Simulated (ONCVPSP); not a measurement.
# Building the ONCV potential for calcium (Ca) (PBE, fully relativistic).

```json
{
  "Element": "calcium (Ca)",
  "Generator": "ONCVPSP 4.0.1",
  "Type": "optimised norm-conserving Vanderbilt (ONCV)",
  "Functional": "PBE",
  "Relativity": "fully relativistic",
  "Frozen core": "[Ne]",
  "Valence charge": "10",
  "Reference configuration": "3s2 3p6 4s1.5 4p0.5",
  "Partial waves": "3s+4s: rc 2.05 bohr, ncon 4, nbas 9, qcut 5.9 1/bohr, 3 projectors, debl 0.9 Ha; 3p+4p: rc 2.20 bohr, ncon 4, nbas 8, qcut 8 1/bohr, 2 projectors; d scattering state at 0.46 Ha: rc 1.70 bohr, ncon 4, nbas 7, qcut 6.1 1/bohr, local",
  "Local potential": "the d channel",
  "Core correction": "Teter function fitted to the true core (icmod 2), fcfact 0.45"
}
```

Open shells are filled in proportion to 2j + 1.

In the d channel the program set the typed energies aside and used -0.092 Ha (j = l + 1/2; the other j can differ).

All-electron outer shells of the reference configuration (PBE, scalar-relativistic, ld1.x):

```
shell  level (eV)  outermost node (bohr)  outermost maximum (bohr)
   2p     -335.45                      –                      0.25
   3s      -47.79                   0.45                      0.99
   3p      -28.70                   0.42                      1.04
   4s       -4.11                   1.43                      3.38
   4p       -1.69                   1.62                      4.34
```

Calculated quality:

| Property | Result |
| --- | --- |
| Cutoffs needed | 15 Ha and 18 Ha (the cutoffs (Ha) at which the residual kinetic energy of the hardest occupied pseudo-wave falls to 1 and 0.1 mHa per electron) The cutoffs count occupied waves only; projector 1 of the d channel, the hardest unoccupied one, needs 40 Ha at the loose tolerance. |
| Ghost test | no bound ghost flagged; GHOST(+) flagged for s at 252.4 eV |
| Largest excitation error | -1.6 meV (all-electron minus pseudo) for 3s2 3p6 4s0 4p0, out of 4 test configurations |
| rms error of d²Exc/dni dnj | 5.97 mHa without and 4.15 mHa with the model core |

Generation and tests took about 4.1 s on one core of a shared server CPU.
